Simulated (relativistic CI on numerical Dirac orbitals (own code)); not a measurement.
Radial Dirac CI calculation of Eu IV: levels, rates and radial parameters.

Command:

```sh
python run_levels.py task.json out
```

Input:

```
atom Eu  Z=63  charge=3  electrons=60
nucleus A=153  rms_radius_fm=5.1115
hamiltonian dirac-coulomb  breit=on  qed=on  c_scale=1
orbitals kli  potential=per-configuration
slater_scale 0.85
correlation p86
mixing on
configurations
  [Xe] 4f6
  [Xe] 4f5 5d
  [Xe] 4f4 5d2
  [Xe] 4f5 6s
  [Xe] 4f5 6p
  [Kr] 4d10 4f7 5s2 5p5
  [Xe] 4f5 6d
  [Xe] 4f5 7s
  [Kr] 4d10 4f6 5s2 5p5 6s
  [Xe] 4f4 6s2
end
```

Hardware: one thread of Neoverse-V1, on a shared host. Rates were computed among at most 200 levels.

(1) How large is the problem, and how long does it take?

## Answers

(1) 15659 determinants at the lowest M give 15659 levels; 106 SCF iterations in all; about 40 s of CPU and 0.82 GiB at the peak.
